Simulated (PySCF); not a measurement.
Al(F)2(OH)(SH2) (AlF2H3OS), SMILES S.[OH][Al]([F])[F] (of its parts, which are bonded in the computed structure), neutral, multiplicity 1.

Coordinates come from a PBE0-D3(BJ)/def2-SVP optimisation. The structure was generated by enumeration; whether it is a known compound was not checked. The values are those of a single conformer.

Computed with C-PCM-ωB97X/def2-SVP run with PySCF 2.14.0.

The values are the electrostatic part of the solvation free energy, E(continuum) − E(gas) at the gas-phase geometry, in a cavity of scaled van der Waals radii (PySCF's table); cavitation and dispersion terms are not included. A continuum can't describe solvent molecules that bind to the metal. In vacuum the orbital gap is 13.22 eV. The dipole moment in vacuum is 3.64 D.

Question: Estimate the values in water (ε = 78.36), dimethylsulfoxide (ε = 46.83), cyclohexanone (ε = 15.62). (An estimate is asked for; the answer gives what the named calculation found.)

Answer: 
```tsv
solvent	ε	ΔG(elec) (kcal/mol)	dipole (D)	gap (eV)
water	78.36	-12.8	4.14	13.73
dimethylsulfoxide	46.83	-12.7	4.14	13.73
cyclohexanone	15.62	-12.1	4.11	13.73
```
